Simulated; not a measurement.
Effect of the nuclear size on the curium ion Cm3+, [Rn] 5f7. Calculated with a radial shooting solver on a logarithmic mesh with Libxc functionals: Dirac Kohn-Sham, exchange-only LDA, spin-unpolarised, spherical densities, finite nucleus; open shells are shared between the two j in proportion to 2j + 1; Fermi nuclear charge, rms radius 5.8153 fm. The rms radius is varied about that value; shifts are against it.

rms radius (fm)  total energy shift (eV)  density at nucleus (e/bohr^3)  1s1/2 shift (meV)  2s1/2 shift (meV)  5p1/2 shift (meV)  6s1/2 shift (meV)  6p1/2 shift (meV)  5f7/2 shift (meV)  7s1/2 (empty) shift (meV)
4.9663                              -146                      9.528e+06             -55800              -9820              -11.7              -34.3              -1.74               2.84                      -6.13
5.3384                             -83.0                      9.107e+06             -31700              -5590              -6.69              -19.5             -0.995               1.62                      -3.49
5.8153                                 0                      8.632e+06              0.000              0.000              0.000              0.000              0.000              0.000                      0.000
6.3212                              90.9                      8.192e+06              34800               6120               7.36               21.3               1.10              -1.77                       3.82
6.7923                               178                      7.831e+06              68100              12000               14.5               41.8               2.15              -3.47                       7.48

Slopes of the eigenvalues against <r^2> in GHz/fm^2, as finite differences over the two radii next to the reference (eigenvalue slopes, not the field-shift constants of lines): 1s1/2 1400000, 2s1/2 247000, 5p1/2 297, 6s1/2 861, 6p1/2 44.1, 5f7/2 -71.5, 7s1/2 (empty) 154.

Timing: 5 timed runs behind this took 0.19 s of wall time each, on one thread (processor not recorded).
